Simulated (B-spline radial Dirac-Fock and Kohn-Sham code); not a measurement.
**Form factor and incoherent scattering function of Th³⁺**

System: Th³⁺ in the configuration 1s2 2s2 2p6 3s2 3p6 3d10 4s2 4p6 4d10 4f14 5s2 5p6 5d10 5f1 6s2 6p6.

Input file task.json (cfg lists n, l and occupation; rrms is the nuclear radius in fm):

```json
{"items": [{
  "Z": 90,
  "q": 3,
  "cfg": [[1, 0, 2], [2, 0, 2], [2, 1, 6], [3, 0, 2], [3, 1, 6], [3, 2, 10], [4, 0, 2], [4, 1, 6], [4, 2, 10], [4, 3, 14], [5, 0, 2], [5, 1, 6], [5, 2, 10], [5, 3, 1], [6, 0, 2], [6, 1, 6]],
  "A": 232,
  "rrms": 5.7848,
  "do": ["scatter"],
  "s": [0.0, 0.05, 0.06, 0.07, 0.08, 0.1, 0.12, 0.15, 0.18, 0.22, 0.27, 0.32, 0.39, 0.48, 0.58, 0.71, 0.86, 1.05, 1.28, 1.56, 1.9, 2.31, 2.81],
  "pz": [0, 0.1, 0.2, 0.3, 0.4, 0.5, 0.6, 0.8, 1.0, 1.2, 1.4, 1.6, 1.8, 2.0, 2.5, 3.0, 4.0, 5.0, 7.0, 10.0, 15.0, 20.0, 30.0, 40.0, 60.0, 100.0],
  "hv_scatter": [1000, 2000, 10000, 17479.3, 30000, 50000, 500000, 1000000]
}]}
```

Command: `python xray_run.py task.json out`

Method: configuration-average Dirac-Fock orbitals. Computed with a radial B-spline solver. f₀ is the Fourier transform of the spherical electron density, S the Waller-Hartree incoherent function, and s = sin θ/λ. The electron scattering factor follows from the Mott-Bethe formula f_e = 0.023934 Å⁻¹·(Z − f₀)/s².

| s (Å⁻¹) | f₀ | S | f_e (Å) |
| --- | --- | --- | --- |
| 0 | 87.000 | 0.000 | – |
| 0.05 | 86.052 | 0.968 | 37.796 |
| 0.06 | 85.647 | 1.365 | 28.940 |
| 0.07 | 85.177 | 1.814 | 23.556 |
| 0.08 | 84.647 | 2.306 | 20.017 |
| 0.1 | 83.425 | 3.388 | 15.736 |
| 0.12 | 82.020 | 4.552 | 13.263 |
| 0.15 | 79.661 | 6.356 | 10.998 |
| 0.18 | 77.121 | 8.153 | 9.514 |
| 0.22 | 73.652 | 10.495 | 8.084 |
| 0.27 | 69.447 | 13.320 | 6.748 |
| 0.32 | 65.566 | 15.981 | 5.711 |
| 0.39 | 60.732 | 19.309 | 4.605 |
| 0.48 | 55.346 | 23.011 | 3.600 |
| 0.58 | 50.125 | 26.781 | 2.837 |
| 0.71 | 44.273 | 31.379 | 2.171 |
| 0.86 | 38.699 | 36.153 | 1.660 |
| 1.05 | 33.072 | 41.252 | 1.236 |
| 1.28 | 27.647 | 46.078 | 0.911 |
| 1.56 | 22.465 | 50.789 | 0.664 |
| 1.9 | 18.079 | 55.698 | 0.477 |
| 2.31 | 14.977 | 60.798 | 0.336 |
| 2.81 | 12.712 | 65.789 | 0.234 |

f₀ starts at the number of electrons, 87, and has fallen to half at s ≈ 0.73 Å⁻¹. The sum of ⟨r²⟩ over the electrons is 52.50 bohr². For an ion f_e diverges as s goes to zero, because of the net charge.
